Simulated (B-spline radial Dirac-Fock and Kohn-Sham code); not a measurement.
## How the binding energies of Lv add up

System: the Lv atom in the configuration [Rn] 5f14 6d10 7s2 7p4 (predicted ground configuration); nuclear rms radius 6.1226 fm (A = 293).

Model: Dirac-Fock (average of configuration) total-energy differences with a finite nucleus, the Breit interaction including its frequency dependence, and self-energy and vacuum-polarisation corrections. Program: a radial B-spline solver. Electron correlation is not included. Energies are counted from the vacuum level. Subshells whose hole state is unreliable or did not converge are left out.

All terms are in eV, carry their sign (relaxation lowers the binding energy) and add up to the binding energy; ⟨r⟩ is the mean radius of the orbital in the initial state.

| subshell | −ε (Koopmans) | relaxation | Breit | self-energy | vacuum polarisation | binding energy | ⟨r⟩ (bohr) |
| --- | --- | --- | --- | --- | --- | --- | --- |
| 1s | 212122.2 | -139.27 | -1133.97 | -969.49 | 366.34 | 210245.9 | 0.009 |
| 2s | 44132.9 | -81.83 | -164.00 | -192.75 | 74.51 | 43768.8 | 0.037 |
| 2p1/2 | 43087.3 | -90.90 | -276.05 | -50.92 | 21.78 | 42691.2 | 0.029 |
| 2p3/2 | 29762.8 | -76.31 | -110.07 | -16.17 | -1.91 | 29558.3 | 0.043 |
| 3s | 12048.9 | -48.51 | -36.13 | -43.78 | 18.04 | 11938.5 | 0.100 |
| 3p1/2 | 11521.1 | -51.17 | -60.03 | -12.63 | 5.88 | 11403.2 | 0.092 |
| 3p3/2 | 8258.2 | -43.41 | -22.44 | -4.95 | -0.64 | 8186.8 | 0.117 |
| 3d3/2 | 7419.8 | -48.27 | -22.62 | 2.06 | -0.70 | 7350.2 | 0.100 |
| 3d5/2 | 6892.3 | -46.15 | -15.05 | 0.90 | -0.63 | 6831.3 | 0.106 |
| 4s | 3571.2 | -26.00 | -9.56 | -12.54 | 5.23 | 3528.3 | 0.215 |
| 4p1/2 | 3306.1 | -26.63 | -15.94 | -3.38 | 1.68 | 3261.8 | 0.210 |
| 4p3/2 | 2357.4 | -22.54 | -4.91 | -1.26 | -0.24 | 2328.5 | 0.255 |
| 4d3/2 | 1942.1 | -23.38 | -4.49 | 0.69 | -0.25 | 1914.7 | 0.246 |
| 4d5/2 | 1794.6 | -22.39 | -2.50 | 0.38 | -0.22 | 1769.9 | 0.257 |
| 4f5/2 | 1251.9 | -24.26 | -0.90 | 0.76 | -0.19 | 1227.3 | 0.236 |
| 4f7/2 | 1208.5 | -23.74 | 0.01 | 0.60 | -0.18 | 1185.2 | 0.242 |
| 5s | 990.4 | -13.20 | -2.53 | -3.70 | 1.56 | 972.5 | 0.425 |
| 5p1/2 | 867.1 | -13.07 | -4.23 | -0.90 | 0.47 | 849.4 | 0.430 |
| 5p3/2 | 590.6 | -10.77 | -0.96 | -0.28 | -0.09 | 578.5 | 0.515 |
| 5d3/2 | 408.0 | -10.27 | -0.73 | 0.26 | -0.09 | 397.1 | 0.540 |
| 5d5/2 | 369.1 | -9.75 | -0.23 | 0.17 | -0.08 | 359.2 | 0.565 |
| 5f5/2 | 146.9 | -8.74 | 0.21 | 0.22 | -0.06 | 138.6 | 0.635 |
| 5f7/2 | 138.1 | -8.49 | 0.39 | 0.19 | -0.06 | 130.2 | 0.649 |
| 6s | 212.7 | -5.56 | -0.53 | -0.96 | 0.41 | 206.0 | 0.852 |
| 6p1/2 | 163.9 | -5.23 | -0.90 | -0.18 | 0.11 | 157.7 | 0.899 |
| 6d3/2 | 36.79 | -2.99 | -0.01 | 0.08 | -0.02 | 33.84 | 1.358 |
| 6d5/2 | 30.96 | -2.69 | 0.06 | 0.06 | -0.02 | 28.36 | 1.446 |
| 7s | 27.18 | -1.26 | -0.06 | -0.16 | 0.07 | 25.77 | 1.997 |
| 7p | 9.35 | -0.56 | -0.03 | 0.00 | 0.00 | 8.76 | 3.346 |

For the deepest level, K (1s), the Breit terms make up -0.539 % of the binding energy, QED -0.287 % and orbital relaxation -0.066 %.

Spin-orbit splittings: 2p 13132.9 eV, 3p 3216.4 eV, 3d 518.9 eV, 4p 933.3 eV, 4d 144.8 eV, 4f 42.08 eV, 5p 270.9 eV, 5d 37.97 eV.

Values without a named source are computed, but for edge energies of neutral atoms, which are taken from tables.
